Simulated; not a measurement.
Species: Rn38+. Configuration: [Ar] 3d10 4s2 4p4 4d10 4f2 5f2 (not the ground configuration).

All-electron calculation, Dirac Kohn-Sham, BLYP, spin-unpolarised, spherical densities, finite nucleus; open shells are shared between the two j in proportion to 2j + 1; Fermi nuclear charge, rms radius 5.6915 fm. Program: a radial shooting solver on a logarithmic mesh with Libxc functionals.

Energy parts (eV):
part                       energy
total                  -617451.74
kinetic                 735407.33
electron-nucleus      -1495683.86
Hartree                 152563.94
exchange-correlation     -9739.14

Orbitals (lengths in bohr, moments of r in powers of bohr):
| orbital | occ. | eigenvalue (eV) | <r^2> | small-component weight |
|---|---|---|---|---|
| 1s1/2 | 2 | -99999.46 | 0.0003154 | 1.09e-01 |
| 2s1/2 | 2 | -19516.74 | 0.004696 | 2.54e-02 |
| 2p1/2 | 2 | -18851.83 | 0.003275 | 2.55e-02 |
| 2p3/2 | 4 | -16098.63 | 0.004448 | 2.21e-02 |
| 3s1/2 | 2 | -5982.300 | 0.03004 | 8.70e-03 |
| 3p1/2 | 2 | -5680.989 | 0.02713 | 8.65e-03 |
| 3p3/2 | 4 | -5050.296 | 0.03312 | 7.68e-03 |
| 3d3/2 | 4 | -4560.897 | 0.02504 | 7.54e-03 |
| 3d5/2 | 6 | -4428.589 | 0.02664 | 7.29e-03 |
| 4s1/2 | 2 | -2485.826 | 0.1274 | 3.51e-03 |
| 4p1/2 | 1.33333 | -2352.277 | 0.1258 | 3.43e-03 |
| 4p3/2 | 2.66667 | -2164.348 | 0.1467 | 3.10e-03 |
| 4d3/2 | 4 | -1950.408 | 0.1405 | 2.94e-03 |
| 4d5/2 | 6 | -1912.188 | 0.1464 | 2.86e-03 |
| 4f5/2 | 0.857143 | -1650.710 | 0.1240 | 2.58e-03 |
| 4f7/2 | 1.14286 | -1639.702 | 0.1263 | 2.55e-03 |
| 5s1/2 | 0 | -1329.161 | 0.4044 | 1.68e-03 |
| 5p1/2 | 0 | -1267.434 | 0.4137 | 1.64e-03 |
| 5p3/2 | 0 | -1194.743 | 0.4653 | 1.52e-03 |
| 5d3/2 | 0 | -1096.332 | 0.4805 | 1.44e-03 |
| 5d5/2 | 0 | -1081.268 | 0.4950 | 1.41e-03 |
| 5f5/2 | 0.857143 | -966.4706 | 0.4968 | 1.26e-03 |
| 5f7/2 | 1.14286 | -962.0340 | 0.5025 | 1.25e-03 |
| 6f5/2 | 0 | -647.0816 | 1.294 | 7.75e-04 |
| 6f7/2 | 0 | -644.7469 | 1.305 | 7.70e-04 |

The highest occupied level is 5f7/2 at -962.03 eV. The configuration is held as typed, so some empty levels lie below it. The density falls to 0.001 e/bohr^3 at r = 1.43 bohr.

Cost: the calculation behind this took 0.2 s of wall time on one thread (processor not recorded).
